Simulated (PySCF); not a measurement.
1,1-difluoro-2-methylprop-1-ene (C4H6F2), SMILES C(C)(=C(F)F)C.

Geometry optimised at PBE0-D3(BJ)/def2-SVP.

Two levels are set side by side: PBE/def2-TZVP (PySCF) and B3LYP/def2-TZVP (PySCF). Same geometry, gas phase. Differences are taken from unrounded values.

```
quantity                       PBE
---------------------------  -----
orbital gap (eV)              5.51
highest occupied level (eV)  -5.57
lowest empty level (eV)      -0.06
dipole moment (D)             1.49
mean polarisability (bohr³)   52.0
```

**Question.** These are the PBE values. What does B3LYP give? (An estimate is asked for; the answer gives what the named calculation found.)

**Answer.** 
```tsv
quantity	B3LYP	PBE minus B3LYP
orbital gap (eV)	7.31	-1.80
highest occupied level (eV)	-6.64	1.07
lowest empty level (eV)	0.67	-0.74
dipole moment (D)	1.67	-0.19
mean polarisability (bohr³)	50.7	1.4
```

Without exact exchange PBE keeps part of each electron's self-repulsion, which lifts occupied levels and narrows the gap. Differences between two approximate levels are no errors against the true value.

Rough cost on one machine, each run with all the roots and properties that it gave: B3LYP against PBE within a factor of 2.
